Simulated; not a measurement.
Input (B3LYP-D3(BJ)/def2-TZVP):

Input:
```yaml
crystal:
  periodic: [false, false, false]
  atoms:
    - {symbol: Co, position_ang: [-0.00273718, -0.01389641, 0.00859226]}
    - {symbol: F, position_ang: [1.76104887, -0.02046621, 0.03697475]}
    - {symbol: F, position_ang: [-1.76726837, -0.00696182, -0.01701927]}
basis:
  gaussian:
    orbitals: def2-TZVP
hamiltonian:
  xc: b3lyp
  dispersion: d3bj
total_charge: -1
magnetization: {spin_polarized: true, initial_magnetization: 2}
relax: {f_tol: 0.002, max_steps: 150}
```

Output:

```
Functional definition: B3LYP
integrals: 0.03 GiB planned
832 factors; their error is unknown
mean field: 0.46 GiB planned
mean field evaluation 1: about -43064.1425 eV, gradient 4.1e1 eV
mean field evaluation 2: about -43008.8870 eV, gradient 1.8e2 eV
mean field evaluation 4: about -43067.8104 eV, gradient 1.1e1 eV
mean field evaluation 8: about -43068.1379 eV, gradient 1.1e-1 eV
mean field evaluation 16: about -43068.2639 eV, gradient 1.1e-3 eV
mean field evaluation 32: about -43068.3883 eV, gradient 7.3e-6 eV
mean field evaluation 64: about -43068.3883 eV, gradient 4.5e-4 eV
mean field evaluation 96: about -43068.3883 eV, gradient 2.1e-5 eV
mean field -43068.38825181 eV, -1582.7340754519 hartree, gradient 1.0e-10 eV, S^2 2.060434; 7 other end points of the search recorded, 0 dependent functions left out
the calculation of the forces begins
reference -43068.38847057 eV, -1582.7340834911 hartree; 24, 22 occupied and 83, 85 virtual orbitals, 832 factors
relax step   1: F+E_penalty+E_count = -43068.43165689 eV  Δ(F+E_penalty+E_count) = +0.000e0 eV  max|allowed force component| = 7.430e-1 eV/Å  Δτ_max = 0.0000 Å  (719 SCF iters, accepted)
these checks for a lower state are left out or cut short: starts, cluster_reference, orbital_swaps, neighbouring_geometries, increment
integrals: 0.03 GiB planned
832 factors; their error is unknown
mean field: 0.46 GiB planned
mean field evaluation 128: about -43068.4057 eV, gradient 2.3e-5 eV
mean field -43068.40565807 eV, -1582.7347151201 hartree, gradient 1.4e-10 eV, S^2 2.062098; 0 other end points of the search recorded, 0 dependent functions left out
the calculation of the forces begins
reference -43068.40587821 eV, -1582.7347232103 hartree; 24, 22 occupied and 83, 85 virtual orbitals, 832 factors
relax step   2: F+E_penalty+E_count = -43068.44896437 eV  Δ(F+E_penalty+E_count) = -1.731e-2 eV  max|allowed force component| = 4.392e-1 eV/Å  Δτ_max = 0.0149 Å  (271 SCF iters, accepted)
these checks for a lower state are left out or cut short: starts, cluster_reference, orbital_swaps, neighbouring_geometries, increment
integrals: 0.03 GiB planned
832 factors; their error is unknown
mean field: 0.46 GiB planned
mean field evaluation 160: about -43068.4164 eV, gradient 1.1e-1 eV
mean field -43068.41591554 eV, -1582.7350920753 hartree, gradient 1.3e-8 eV, S^2 2.064545; 0 other end points of the search recorded, 0 dependent functions left out
the calculation of the forces begins
reference -43068.41613734 eV, -1582.7351002261 hartree; 24, 22 occupied and 83, 85 virtual orbitals, 832 factors
relax step   3: F+E_penalty+E_count = -43068.45908176 eV  Δ(F+E_penalty+E_count) = -1.012e-2 eV  max|allowed force component| = 3.263e-2 eV/Å  Δτ_max = 0.0221 Å  (331 SCF iters, accepted)
these checks for a lower state are left out or cut short: starts, cluster_reference, orbital_swaps, neighbouring_geometries, increment
integrals: 0.03 GiB planned
832 factors; their error is unknown
mean field: 0.45 GiB planned
mean field -43068.41598782 eV, -1582.7350947314 hartree, gradient 4.7e-9 eV, S^2 2.064762; 0 other end points of the search recorded, 0 dependent functions left out
the calculation of the forces begins
reference -43068.41620973 eV, -1582.7351028867 hartree; 24, 22 occupied and 83, 85 virtual orbitals, 832 factors
relax step   4: F+E_penalty+E_count = -43068.45914194 eV  Δ(F+E_penalty+E_count) = -6.018e-5 eV  max|allowed force component| = 1.503e-3 eV/Å  Δτ_max = 0.0020 Å  (299 SCF iters, accepted)
integrals: 0.03 GiB planned
832 factors; their error is unknown
mean field: 0.45 GiB planned
mean field evaluation 192: about -43068.2924 eV, gradient 6.9e-2 eV
mean field evaluation 224: about -43068.4160 eV, gradient 8.8e-3 eV
mean field -43068.41598782 eV, -1582.7350947314 hartree, gradient 4.7e-9 eV, S^2 2.064762; 8 other end points of the search recorded, 0 dependent functions left out
the calculation of the forces begins
reference -43068.41620973 eV, -1582.7351028867 hartree; 24, 22 occupied and 83, 85 virtual orbitals, 832 factors
Total energy: -43068.45936385 eV, -1582.7366887714 hartree
Atom 0 at    -0.002985    -0.013770     0.009551 Å, force    -0.000030    -0.000018    -0.000136 eV/Å
Atom 1 at     1.800037    -0.020678     0.037090 Å, force    -0.001473     0.000014     0.000045 eV/Å
Atom 2 at    -1.806009    -0.006876    -0.018093 Å, force     0.001503     0.000003     0.000091 eV/Å
Dipole moment:     0.000001     0.000003     0.000024 e Å
```

The spin state was set by rule; other spins were not relaxed.
